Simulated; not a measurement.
Reactions of `N[SiH2][Si](N)(Cl)Cl`.

Isolated molecules relaxed with PBE0-D4/def2-TZVP; ΔE leaves out vibrations. CBS: MP2 limit from def2 TZ/QZ plus the TZ coupled-cluster correction, frozen cores. This one scheme is used for every species. DFT in def2-TZVPP. B3LYP here is the variant with VWN-RPA as its local correlation; programs differ in this. Elements past krypton have def2 core potentials. For In outer-core shells are correlated without core-valence functions, which leaves a few kJ/mol of doubt a bond. Each species was taken in one conformer, which may not be the lowest. Close contacts that the SMILES don't draw, and that count in the energies: In···N 2.39 Å in `N[SiH2][NH][InH2]`.

```
                                                                     reaction  B3LYP-D4 (kcal/mol)  ωB97X-V (kcal/mol)  CCSD(T)/CBS(def2) (kcal/mol)
 `N[SiH2][Si](N)(Cl)Cl` + `N[SiH](F)S` → `N[SiH2]S[SiH](N)F` + `N[SiH](Cl)Cl`                -17.8               -18.3                         -19.1
                 `N[SiH2][Si](N)(Cl)Cl` + HCl → `N[Si](Cl)(Cl)Cl` + `N[SiH3]`                -22.0               -23.2                         -23.2
             `N[SiH2][Si](N)(Cl)Cl` + `O=CO` → `N[SiH2]OC=O` + `N[SiH](Cl)Cl`                -23.1               -24.2                         -25.1
`N[SiH2][Si](N)(Cl)Cl` + `[NH2][InH2]` → `N[SiH2][NH][InH2]` + `N[SiH](Cl)Cl`                -20.3               -22.6                         -25.4
     `N[SiH2][Si](N)(Cl)Cl` + `N[SiH2]S` → `N[SiH2]S[SiH2]N` + `N[SiH](Cl)Cl`                -18.9               -19.6                         -20.5
                      `N[SiH2][Si](N)(Cl)Cl` + H₂ → `N[SiH2][SiH](N)Cl` + HCl                 20.4                19.8                          20.2
               `N[SiH2][Si](N)(Cl)Cl` + CH₃NH₂ → `CN[SiH2]N` + `N[SiH](Cl)Cl`                -14.6               -15.4                         -16.1
```

Largest T1 diagnostic: 0.016, for `O=CO`.

Wall-clock times of runs on species here (2 to 13 atoms): PBE0-D4/def2-TZVPP single point (17 runs), 0.05 to 6.5 s each on 2 to 4 threads, plus one NVIDIA H100 GPU for 3 of the runs; PBE0-D4/def2-TZVP vibrational analysis (13 runs), 0.15 s to 4.5 min each on 2 to 4 threads. They ran on various AMD EPYC, Arm Neoverse and Intel Xeon processors (where recorded). Some hosts and some GPUs were shared with other jobs. The program was a development build.
